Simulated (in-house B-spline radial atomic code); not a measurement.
At⁶⁺. Computed with a B-spline radial atomic code. Model: all-electron spherical atom, spin shells full or empty, radial basis limit, no spin-orbit coupling, Breit or QED, empty-state partial waves extrapolated as (l+1/2)^-4, RPA, G0W0 and static COHSEX of the highest shell as one setting changes (uncorrelated shells keep exact exchange).

In a row where one electron alone is correlated, RPA and GW hold only self-correlation.

Without the two-electron picture change, core correlation of heavy ions comes too large.

Given: element At; charge 6; filled core Xe; hamiltonian one-electron scalar X2C; mean-field start LDA VWN5; highest l of empty states 9; nuclear rms radius 5.5391 fm; highest mean-field shell 6s up.

Shell: 4f 7 7, 5d 5 5, 6s 1 0 (electrons up and down).

| lowest nl shells left uncorrelated | RPA correlation energy (hartree) | G0W0 level (eV) | G0W0 minus most complete (meV) | COHSEX level (eV) |
| --- | --- | --- | --- | --- |
| 0 | -7.2451 | -88.081 | 0 | -90.027 |
| 1 | -6.9874 | -88.081 | 0.2 | -90.027 |
| 2 | -6.7684 | -88.083 | -1.4 | -90.031 |
| 3 | -6.1365 | -88.081 | 0.4 | -90.026 |
| 4 | -5.9337 | -88.088 | -6.5 | -90.042 |
| 5 | -5.304 | -88.086 | -4.2 | -90.041 |
| 6 | -4.2538 | -88.069 | 12.3 | -90.012 |
| 7 | ? | ? | ? | ? |
| 8 | -3.4894 | -88.105 | -23.3 | -90.098 |
| 9 | -2.5159 | -88.057 | 24 | -90.025 |
| 10 | ? | ? | ? | ? |
| 11 | -0.99819 | -87.909 | 172.2 | -89.824 |
| 12 | -0.60055 | -87.817 | 264.2 | -89.68 |
| 13 | -0.016249 | -86.315 | 1766.9 | -87.221 |

(1) What follows for lowest nl shells left uncorrelated = 10?

(2) What follows for lowest nl shells left uncorrelated = 7?

## Answers

(1) RPA correlation energy -1.1326 hartree; G0W0 level -87.852 eV; G0W0 minus most complete 229.1 meV; COHSEX level -89.713 eV.

(2) RPA correlation energy -4.0633 hartree; G0W0 level -88.104 eV; G0W0 minus most complete -22.4 meV; COHSEX level -90.09 eV.

Timing: 14 timed runs behind this took 1.2 to 12 s of wall time each (median 6.9 s), on one thread of Arm Neoverse V1. The hosts were shared, so the times are rough.
